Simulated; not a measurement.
A made-up structure of C2H2AlO, doublet:

```xyz
6
angstrom
C 1.8065 -2.0557 1.0529
C 1.0534 -1.0531 0.7838
O 0.2954 -0.1317 0.4102
Al -0.7816 0.8333 -0.5211
H 2.7037 -2.3817 1.5136
H -1.2123 2.1546 0.2012
```

It is relaxed with PBE-D4/def2-SVP and then PBE0-D4/def2-TZVP. Atoms count as bonded within 1.22 times the sum of their covalent radii (H–H: 0.88 Å). The end point is not checked to be a true minimum.

Q: Does its bonding change? (A judgement: the text doesn't fix the answer.)

A: Computed: No: no bond forms or breaks.

Where it ends: The first stage lowers the energy by 0.32 eV in 7 steps. It ends as C₂H₂AlO ([CH][C][O][AlH]):
```
6
angstrom
C 1.8768 -1.8626 1.0873
C 1.1559 -0.9250 0.8784
O 0.3972 0.0836 0.6774
Al -0.7602 0.6637 -0.4648
H 2.5172 -2.6875 1.2799
H -1.3218 2.0934 -0.0177
```

Labels in which every atom is bracketed show which atoms are joined, not bond orders.

For scale, one of the runs: PBE0-D4/def2-TZVP relaxation, 142 basis functions, launched by `dft run in.yaml --threads 2 --pin off --events-out ev --progress --plain --max-ram 4352MiB`. Hardware: 2 CPU threads of an Arm Neoverse V2, shared host. Wall time about 28 s.
